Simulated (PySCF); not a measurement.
Members of one series of related molecules.

All values: wB97X-D/def2-SVPD (PySCF) at PBE0-D3(BJ)/def2-SVP geometries, gas phase, one conformer each. Core orbitals are frozen in the response; Δα² is half the sum of the squared differences of the principal polarisabilities.

(1) Rank by dipole moment, lowest first.
A. `[cH:1]1[cH:2][o:3][c:4](-[c:5]2[cH:6][cH:7][cH:8][s:9]2)[cH:10]1` with O3–C4–C5–C6 0°
B. `[OH:1][CH2:2][c:3]1[cH:4][cH:5][cH:6][s:7]1` with H–O1–C2–C3 52°, O1–C2–C3–C4 79° (2-thiophenemethanol)
C. `[CH2:1]=[CH:2][CH2:3][c:4]1[cH:5][cH:6][cH:7][s:8]1` with C1–C2–C3–C4 -121°, C2–C3–C4–C5 77°
D. `CN(C)c1cccs1`
E. `[cH:1]1[cH:2][s:3][c:4]([CH:5]2[CH2:6][CH2:7][CH2:8][CH2:9]2)[cH:10]1` with S3–C4–C5–C6 -62°, C4–C5–C6–C7 125°, C5–C6–C7–C8 26°, C6–C7–C8–C9 -41°, C7–C8–C9–C5 40°

(2) Rank by vertical ionisation energy (ΔSCF), highest first.
A. `COCc1cccs1`
B. `c1csc(c1)CO`
C. `C/N=C/c1cccs1`
D. `c1cc(sc1)-c1occc1`
E. `c1csc(C2CCCC2)c1`
F. `CNC1=CC=CS1`

(3) Rank by HOMO energy, highest first.
A. `COCc1cccs1`
B. `[SiH3]N([SiH3])c1cccs1`
C. `CC(C)C1=CC=CS1`
D. `s1cccc1NC`
E. `C1=COC(C2=CC=CS2)=C1`
F. `OCc1cccs1`

## Answers

(1) A (0.15 D), C (0.52 D), E (0.80 D), B (1.49 D), D (1.91 D).

(2) B (8.87 eV), A (8.71 eV), C (8.44 eV), E (8.27 eV), D (7.63 eV), F (7.42 eV).

(3) D (-7.30 eV), E (-7.59 eV), B (-7.71 eV), C (-8.35 eV), A (-8.63 eV), F (-8.75 eV).

All values together:

| SMILES | formula | μ (D) | HOMO (eV) | LUMO (eV) | α (Å³) | Δα (Å³) | electrons | α per electron (Å³) | ΔSCF removal energy (eV) |
| --- | --- | --- | --- | --- | --- | --- | --- | --- | --- |
| [SiH3]N([SiH3])c1cccs1 | C4H9NSSi2 | 0.66 | -7.71 | 1.39 | 18.49 | 8.61 | 84 | 0.220 | 7.67 |
| COCc1cccs1 | C6H8OS | 0.92 | -8.63 | 1.10 | 13.48 | 4.67 | 68 | 0.198 | 8.71 |
| OCc1cccs1 | C5H6OS | 1.49 | -8.75 | 0.99 | 11.78 | 5.02 | 60 | 0.196 | 8.87 |
| C=CCc1cccs1 | C7H8S | 0.52 | -8.42 | 1.18 | 14.79 | 7.21 | 66 | 0.224 | 8.46 |
| c1csc(C2CCCC2)c1 | C9H12S | 0.80 | -8.26 | 1.38 | 17.52 | 7.11 | 82 | 0.214 | 8.27 |
| CN(C)c1cccs1 | C6H9NS | 1.91 | -7.10 | 1.80 | 14.67 | 7.55 | 68 | 0.216 | 7.14 |
| CC(C)c1cccs1 | C7H10S | 0.78 | -8.35 | 1.40 | 14.66 | 5.50 | 68 | 0.216 | 8.40 |
| CNc1cccs1 | C5H7NS | 1.81 | -7.30 | 1.70 | 12.74 | 6.71 | 60 | 0.212 | 7.42 |
| C/N=C/c1cccs1 | C6H7NS | 1.80 | -8.39 | 0.20 | 15.14 | 11.03 | 66 | 0.229 | 8.44 |
| COB(OC)c1cccs1 | C6H9BO2S | 0.74 | -8.65 | 0.77 | 16.16 | 8.38 | 82 | 0.197 | 8.69 |
| CB(C)c1cccs1 | C6H9BS | 0.90 | -8.84 | 0.18 | 15.31 | 8.23 | 66 | 0.232 | 8.88 |
| c1coc(-c2cccs2)c1 | C8H6OS | 0.15 | -7.59 | 0.42 | 17.46 | 13.69 | 78 | 0.224 | 7.63 |

Conformers: `[CH3:1][O:2][CH2:3][c:4]1[cH:5][cH:6][cH:7][s:8]1` with C1–O2–C3–C4 -66°, O2–C3–C4–C5 -56°; `[OH:1][CH2:2][c:3]1[cH:4][cH:5][cH:6][s:7]1` with H–O1–C2–C3 52°, O1–C2–C3–C4 79°; `[CH2:1]=[CH:2][CH2:3][c:4]1[cH:5][cH:6][cH:7][s:8]1` with C1–C2–C3–C4 -121°, C2–C3–C4–C5 77°; `[cH:1]1[cH:2][s:3][c:4]([CH:5]2[CH2:6][CH2:7][CH2:8][CH2:9]2)[cH:10]1` with S3–C4–C5–C6 -62°, C4–C5–C6–C7 125°, C5–C6–C7–C8 26°, C6–C7–C8–C9 -41°, C7–C8–C9–C5 40°; `[CH3:1][CH:2]([CH3:3])[c:4]1[cH:5][cH:6][cH:7][s:8]1` with C1–C2–C4–C5 116°; `[CH3:1][NH:2][c:3]1[cH:4][cH:5][cH:6][s:7]1` with C1–N2–C3–C4 -9°; `[CH3:1]/[N:2]=[CH:3]/[c:4]1[cH:5][cH:6][cH:7][s:8]1` with N2–C3–C4–C5 180°; `[CH3:1][O:2][B:3]([O:4][CH3:5])[c:6]1[cH:7][cH:8][cH:9][s:10]1` with C1–O2–B3–O4 0°, O2–B3–O4–C5 -179°, O2–B3–C6–C7 0°; `[cH:1]1[cH:2][o:3][c:4](-[c:5]2[cH:6][cH:7][cH:8][s:9]2)[cH:10]1` with O3–C4–C5–C6 0°.

Problem. By how much does the ΔSCF value exceed −ε(HOMO) over the species that have both?

Solution. By -0.04 to 0.12 eV, 0.05 eV on average, over 12 species.

Cost: 12 timed runs behind this (TDDFT wB97X-D/def2-SVPD; inputs of 13 to 22 atoms) took 60 s to 7.4 min of wall time each (median 3.1 min), on one thread of Arm Neoverse V1 (where recorded). Some hosts were shared with other jobs, which can slow a run.
